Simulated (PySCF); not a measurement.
PySCF was given this input:
```python
from pyscf import gto, scf

mol = gto.M(
    atom='''
I     0.00814154   -0.00055485   -0.03910675
H    -0.00097396    0.00019276    1.62991934
''',
    basis='def2-tzvp',
    ecp={'I': 'def2-tzvp'},
    charge=1,
    spin=1,
    verbose=4,
)

mf = scf.UHF(mol)
mf.kernel()
g = mf.nuc_grad_method()
grad = g.kernel()
```

**Question.** Give the Mulliken (on the basis functions themselves) charges in atom order at the level HF/def2-TZVP, gradient run with PySCF.

**Answer.** I1 0.72, H2 0.28

**Question.** Estimate the HOMO energy that HF/def2-TZVP, gradient returns for this input.

**Answer.** -18.25 eV

**Question.** Estimate the total energy that HF/def2-TZVP, gradient returns for this input.

**Answer.** -296.888033 Ha

**Question.** What number of basis functions does HF/def2-TZVP, gradient give?

**Answer.** 56

**Question.** Give the nuclear repulsion energy at the level HF/def2-TZVP, gradient.

**Answer.** 7.9263 Eh

These values belong to the state on which the SCF converged, which isn't shown to be the lowest.
